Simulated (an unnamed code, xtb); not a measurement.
One start relaxed at several levels (xtb for GFN2-xTB, else the unnamed code in def2-TZVP with def2 ECPs; the unnamed code runs restricted): Ru(O)4 (intended: SMILES [O]=[Ru](=[O])(=[O])=[O]), all coordinates scaled by 0.88.

```xyz
5

Ru    -0.0001     0.0002    -0.0003
O     -0.8480     0.2863    -1.0916
O      0.9740     1.0147     0.1178
O      0.6359    -1.2416    -0.2126
O     -0.7618    -0.0595     1.1866
```
Charge 0, spin multiplicity 1.

Bonds are judged by distance (1.2 times the sum of covalent radii, 1.32 for bridging hydrogen, 1.5 where pieces are held stiffly; atoms across a flat four-ring of two O, N, S or halogen bridges, and doubly bridged s-block atoms, are not joined).

| level | first stationary point | lowering from it (kcal/mol) | final structure | point group | O–Ru bonds (Å) | lowest mode (cm⁻¹) | rough cost (core-s, shared machine) |
|---|---|---|---|---|---|---|---|
| GFN2-xTB | minimum | 0.0 | same bonds | Td | 1.604 | 309 | - |
| PBE | minimum | 0.0 | same bonds | Td | 1.694 | 327 | 40 |
| PBE0 | minimum | 0.0 | same bonds | Td | ? | ? | 70 |

Question: Estimate the withheld PBE0 entries.

Answer: 
- PBE0, O–Ru bonds (Å): 1.663
- PBE0, lowest mode (cm⁻¹): 350
